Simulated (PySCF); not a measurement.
HgI (SMILES [I][Hg]), doublet, geometry from GFN2-xTB (such geometries of metal compounds can be far from the true shape) (the spin is typed, not shown lowest) (core potentials on Hg, I); SVWN5/def2-SVP in PySCF.

A correct input:

Here is a job for PySCF.
```python
from pyscf import gto, scf, dft

mol = gto.Mole()
mol.atom = '''
    Hg   -0.000000   -0.000000   -1.184662
    I     0.000000    0.000000    1.788169
'''
mol.basis = 'def2-svp'
mol.ecp = {'Hg': 'def2-svp', 'I': 'def2-svp'}
mol.charge = 0
mol.spin = 1
mol.verbose = 4
mol.build()

mf = dft.UKS(mol)
mf.xc = 'lda,vwn'
mf.kernel()
```

It converges to -450.57584 Eh.

Edit:
```diff
 mol.atom = '''
-    Hg   -0.000000   -0.000000   -1.184662
-    I     0.000000    0.000000    1.788169
+Hgx   -0.00000000   -0.00000000   -1.18466166
+I     0.00000000    0.00000000    1.78816854
 '''
```

### Question
What does the program do after this edit?

### Answer
The element symbol of atom 1 was typed as Hgx. The program stops before any SCF cycle: `RuntimeError: Unsupported atom symbol HGX`.

Edit:
```diff
 mol.atom = '''
-    Hg   -0.000000   -0.000000   -1.184662
-    I     0.000000    0.000000    1.788169
+Hg   -0.00000000   -0.00000000   -1.18466166
+Hg   -0.00000000   -0.00000000   -1.18466166
+I     0.00000000    0.00000000    1.78816854
 '''
```

### Question
Predict the outcome of the edited job.

### Answer
The line of atom 1 was pasted twice. The program stops before any SCF cycle: `RuntimeError: Ill geometry`.

Edit:
```diff
 mf.xc = 'lda,vwn'
-mf.kernel()
+mf.kernel
+print('E =', mf.e_tot)
```

### Question
What happens when this is run?

### Answer
mf.kernel was named but not called. No SCF is run; the script ends without an error and prints an energy of 0.

Edit:
```diff
 mol.charge = 0
-mol.spin = 1
 mol.build()
```

### Question
What does the program do after this edit?

### Answer
spin was left out for an open shell. The program stops before any SCF cycle: `RuntimeError: Electron number 45 and spin 0 are not consistent`.
